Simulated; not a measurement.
Molecular dynamics of F2H4OW

input.yaml

```yaml
crystal:
  periodic: [false, false, false]
  atoms:
    - { symbol: W, position_ang: [0.30436, 0.029576, -0.010056] }
    - { symbol: F, position_ang: [0.22206, 0.259903, 1.821139] }
    - { symbol: F, position_ang: [2.16723, -0.352824, 0.272484] }
    - { symbol: H, position_ang: [-0.836667, 1.275533, 0.037777] }
    - { symbol: H, position_ang: [-1.412742, -0.0254, 0.063613] }
    - { symbol: H, position_ang: [-0.439351, -1.460872, -0.089195] }
    - { symbol: O, position_ang: [0.369686, 0.312867, -1.806744] }
    - { symbol: H, position_ang: [0.283224, 0.753618, -2.656118] }
basis:
  gaussian: { orbitals: def2-SVP }
hamiltonian:
  xc: pbe0
md:
  timestep: 0.25
  n_steps: 250
  ensemble: nvt_nose_hoover
  temperature: 300.0
  initial_velocities: maxwell_boltzmann
  seed: 846704
```

Run as:

```bash
$ dft run input.yaml --threads 2 --pin off --max-ram 3072MiB --backend cpu --events-out ev --progress --plain --runs-dir out
```

It starts from a relaxed structure.

Output, in part (one step line in 5, the closing report, with atoms numbered from 0):

```
md step     0: t =     0.00 fs  T =   300.0 K  F+E_penalty+E_count = -9360.08230080 eV  E_kin = 0.232668 eV  conserved = -9359.84963280 eV  (31 SCF iters)
md step     5: t =     1.25 fs  T =   270.0 K  F+E_penalty+E_count = -9360.05887462 eV  E_kin = 0.209377 eV  conserved = -9359.84949823 eV  (38 SCF iters)
md step    10: t =     2.50 fs  T =   229.8 K  F+E_penalty+E_count = -9360.02763456 eV  E_kin = 0.178227 eV  conserved = -9359.84941466 eV  (38 SCF iters)
md step    15: t =     3.75 fs  T =   216.0 K  F+E_penalty+E_count = -9360.01704193 eV  E_kin = 0.167542 eV  conserved = -9359.84952569 eV  (38 SCF iters)
md step    20: t =     5.00 fs  T =   185.9 K  F+E_penalty+E_count = -9359.99366874 eV  E_kin = 0.144182 eV  conserved = -9359.84954225 eV  (38 SCF iters)
md step    25: t =     6.25 fs  T =   139.7 K  F+E_penalty+E_count = -9359.95764464 eV  E_kin = 0.108372 eV  conserved = -9359.84936781 eV  (39 SCF iters)
md step    30: t =     7.50 fs  T =   139.9 K  F+E_penalty+E_count = -9359.95781821 eV  E_kin = 0.108463 eV  conserved = -9359.84950051 eV  (38 SCF iters)
md step    35: t =     8.75 fs  T =   138.7 K  F+E_penalty+E_count = -9359.95692793 eV  E_kin = 0.107570 eV  conserved = -9359.84957422 eV  (38 SCF iters)
md step    40: t =    10.00 fs  T =   103.7 K  F+E_penalty+E_count = -9359.92952381 eV  E_kin = 0.080396 eV  conserved = -9359.84942150 eV  (38 SCF iters)
md step    45: t =    11.25 fs  T =    94.5 K  F+E_penalty+E_count = -9359.92233477 eV  E_kin = 0.073303 eV  conserved = -9359.84940011 eV  (37 SCF iters)
md step    50: t =    12.50 fs  T =   121.2 K  F+E_penalty+E_count = -9359.94307159 eV  E_kin = 0.094005 eV  conserved = -9359.84953864 eV  (38 SCF iters)
md step    55: t =    13.75 fs  T =   130.4 K  F+E_penalty+E_count = -9359.95002164 eV  E_kin = 0.101137 eV  conserved = -9359.84949832 eV  (38 SCF iters)
md step    60: t =    15.00 fs  T =   140.9 K  F+E_penalty+E_count = -9359.95789657 eV  E_kin = 0.109286 eV  conserved = -9359.84938889 eV  (38 SCF iters)
md step    65: t =    16.25 fs  T =   187.7 K  F+E_penalty+E_count = -9359.99411910 eV  E_kin = 0.145539 eV  conserved = -9359.84958331 eV  (38 SCF iters)
md step    70: t =    17.50 fs  T =   198.4 K  F+E_penalty+E_count = -9360.00211311 eV  E_kin = 0.153839 eV  conserved = -9359.84956769 eV  (39 SCF iters)
md step    75: t =    18.75 fs  T =   172.6 K  F+E_penalty+E_count = -9359.98169663 eV  E_kin = 0.133864 eV  conserved = -9359.84941436 eV  (39 SCF iters)
md step    80: t =    20.00 fs  T =   172.5 K  F+E_penalty+E_count = -9359.98138392 eV  E_kin = 0.133794 eV  conserved = -9359.84945285 eV  (38 SCF iters)
md step    85: t =    21.25 fs  T =   183.2 K  F+E_penalty+E_count = -9359.98949250 eV  E_kin = 0.142094 eV  conserved = -9359.84957903 eV  (37 SCF iters)
md step    90: t =    22.50 fs  T =   159.3 K  F+E_penalty+E_count = -9359.97049231 eV  E_kin = 0.123544 eV  conserved = -9359.84945245 eV  (38 SCF iters)
md step    95: t =    23.75 fs  T =   150.8 K  F+E_penalty+E_count = -9359.96352796 eV  E_kin = 0.116921 eV  conserved = -9359.84941072 eV  (39 SCF iters)
md step   100: t =    25.00 fs  T =   171.1 K  F+E_penalty+E_count = -9359.97914288 eV  E_kin = 0.132696 eV  conserved = -9359.84959250 eV  (32 SCF iters)
md step   105: t =    26.25 fs  T =   152.2 K  F+E_penalty+E_count = -9359.96403019 eV  E_kin = 0.118044 eV  conserved = -9359.84949921 eV  (37 SCF iters)
md step   110: t =    27.50 fs  T =   125.4 K  F+E_penalty+E_count = -9359.94282728 eV  E_kin = 0.097279 eV  conserved = -9359.84938174 eV  (38 SCF iters)
md step   115: t =    28.75 fs  T =   139.8 K  F+E_penalty+E_count = -9359.95378186 eV  E_kin = 0.108459 eV  conserved = -9359.84947970 eV  (39 SCF iters)
md step   120: t =    30.00 fs  T =   155.8 K  F+E_penalty+E_count = -9359.96585221 eV  E_kin = 0.120834 eV  conserved = -9359.84957205 eV  (37 SCF iters)
md step   125: t =    31.25 fs  T =   141.7 K  F+E_penalty+E_count = -9359.95433467 eV  E_kin = 0.109889 eV  conserved = -9359.84941124 eV  (37 SCF iters)
md step   130: t =    32.50 fs  T =   155.1 K  F+E_penalty+E_count = -9359.96436559 eV  E_kin = 0.120272 eV  conserved = -9359.84947947 eV  (37 SCF iters)
md step   135: t =    33.75 fs  T =   170.3 K  F+E_penalty+E_count = -9359.97577541 eV  E_kin = 0.132056 eV  conserved = -9359.84960871 eV  (32 SCF iters)
md step   140: t =    35.00 fs  T =   135.2 K  F+E_penalty+E_count = -9359.94790474 eV  E_kin = 0.104822 eV  conserved = -9359.84946111 eV  (38 SCF iters)
md step   145: t =    36.25 fs  T =   104.8 K  F+E_penalty+E_count = -9359.92392697 eV  E_kin = 0.081297 eV  conserved = -9359.84939267 eV  (39 SCF iters)
md step   150: t =    37.50 fs  T =   108.9 K  F+E_penalty+E_count = -9359.92684903 eV  E_kin = 0.084453 eV  conserved = -9359.84952388 eV  (39 SCF iters)
md step   155: t =    38.75 fs  T =    95.8 K  F+E_penalty+E_count = -9359.91629201 eV  E_kin = 0.074266 eV  conserved = -9359.84953726 eV  (38 SCF iters)
md step   160: t =    40.00 fs  T =    66.3 K  F+E_penalty+E_count = -9359.89296901 eV  E_kin = 0.051422 eV  conserved = -9359.84935875 eV  (39 SCF iters)
md step   165: t =    41.25 fs  T =    84.3 K  F+E_penalty+E_count = -9359.90679313 eV  E_kin = 0.065392 eV  conserved = -9359.84950118 eV  (37 SCF iters)
md step   170: t =    42.50 fs  T =    99.6 K  F+E_penalty+E_count = -9359.91827322 eV  E_kin = 0.077216 eV  conserved = -9359.84955910 eV  (37 SCF iters)
md step   175: t =    43.75 fs  T =    84.6 K  F+E_penalty+E_count = -9359.90607730 eV  E_kin = 0.065580 eV  conserved = -9359.84940310 eV  (38 SCF iters)
md step   180: t =    45.00 fs  T =   100.0 K  F+E_penalty+E_count = -9359.91766180 eV  E_kin = 0.077570 eV  conserved = -9359.84940167 eV  (39 SCF iters)
md step   185: t =    46.25 fs  T =   146.8 K  F+E_penalty+E_count = -9359.95349672 eV  E_kin = 0.113836 eV  conserved = -9359.84955892 eV  (38 SCF iters)
md step   190: t =    47.50 fs  T =   163.3 K  F+E_penalty+E_count = -9359.96549542 eV  E_kin = 0.126664 eV  conserved = -9359.84950756 eV  (38 SCF iters)
md step   195: t =    48.75 fs  T =   172.0 K  F+E_penalty+E_count = -9359.97128545 eV  E_kin = 0.133401 eV  conserved = -9359.84939190 eV  (39 SCF iters)
md step   200: t =    50.00 fs  T =   210.8 K  F+E_penalty+E_count = -9360.00059575 eV  E_kin = 0.163503 eV  conserved = -9359.84958831 eV  (39 SCF iters)
md step   205: t =    51.25 fs  T =   207.8 K  F+E_penalty+E_count = -9359.99709660 eV  E_kin = 0.161166 eV  conserved = -9359.84955422 eV  (39 SCF iters)
md step   210: t =    52.50 fs  T =   169.5 K  F+E_penalty+E_count = -9359.96618782 eV  E_kin = 0.131422 eV  conserved = -9359.84939851 eV  (39 SCF iters)
md step   215: t =    53.75 fs  T =   159.3 K  F+E_penalty+E_count = -9359.95751381 eV  E_kin = 0.123582 eV  conserved = -9359.84944967 eV  (40 SCF iters)
md step   220: t =    55.00 fs  T =   157.6 K  F+E_penalty+E_count = -9359.95538043 eV  E_kin = 0.122227 eV  conserved = -9359.84957473 eV  (32 SCF iters)
md step   225: t =    56.25 fs  T =   120.3 K  F+E_penalty+E_count = -9359.92546010 eV  E_kin = 0.093274 eV  conserved = -9359.84941817 eV  (37 SCF iters)
md step   230: t =    57.50 fs  T =   108.9 K  F+E_penalty+E_count = -9359.91593121 eV  E_kin = 0.084425 eV  conserved = -9359.84938659 eV  (38 SCF iters)
md step   235: t =    58.75 fs  T =   134.1 K  F+E_penalty+E_count = -9359.93492611 eV  E_kin = 0.103972 eV  conserved = -9359.84958160 eV  (38 SCF iters)
md step   240: t =    60.00 fs  T =   121.9 K  F+E_penalty+E_count = -9359.92458560 eV  E_kin = 0.094562 eV  conserved = -9359.84947379 eV  (38 SCF iters)
md step   245: t =    61.25 fs  T =   108.2 K  F+E_penalty+E_count = -9359.91313078 eV  E_kin = 0.083941 eV  conserved = -9359.84936157 eV  (37 SCF iters)
md step   250: t =    62.50 fs  T =   139.7 K  F+E_penalty+E_count = -9359.93682916 eV  E_kin = 0.108322 eV  conserved = -9359.84948015 eV  (32 SCF iters)
Total energy: -9359.93688024 eV, -343.9713359556 hartree
Atom 0 at     0.309789     0.040918     0.004816 Å, force     1.387046    -0.382356    -1.165402 eV/Å
Atom 1 at     0.116401     0.213342     1.801215 Å, force    -0.048175     0.219617     0.957116 eV/Å
Atom 2 at     2.222084    -0.365568     0.162657 Å, force    -0.717542     0.095819     0.102586 eV/Å
Atom 3 at    -0.765056     1.313767    -0.167589 Å, force    -0.205776     0.176179     0.473271 eV/Å
Atom 4 at    -1.368389     0.121663    -0.132046 Å, force    -0.660795    -0.241615     0.037428 eV/Å
Atom 5 at    -0.466039    -1.444817    -0.084126 Å, force    -0.075006     0.271909     0.026226 eV/Å
Atom 6 at     0.363945     0.251894    -1.795026 Å, force     0.254204     0.126977    -1.329818 eV/Å
Atom 7 at     0.252526     0.569293    -2.713120 Å, force     0.066045    -0.266529     0.898592 eV/Å
Dipole moment:    -0.280944     0.295456    -0.701250 e Å
```

The run went to its last step. The conserved energy stayed within 0.037 meV per atom of its start (net change 0.019 meV per atom), so the integration is sound. The mean temperature of the second half is 56 % below the set value. A run of 0.062 ps of so small a system gives no equilibrium averages.

The same pairs are bonded in the first frame and the last. Pairs count as bonded within 1.25 times the sum of covalent radii (0.12 Å more for H–H).

Last frame:

```xyz
8
Properties=species:S:1:pos:R:3
W 0.310 0.041 0.005
F 0.116 0.213 1.801
F 2.222 -0.366 0.163
H -0.765 1.314 -0.168
H -1.368 0.122 -0.132
H -0.466 -1.445 -0.084
O 0.364 0.252 -1.795
H 0.253 0.569 -2.713
```

The run took 8.9 min on 2 threads of Arm Neoverse V2, with other jobs on the host, peak memory 0.19 GiB.
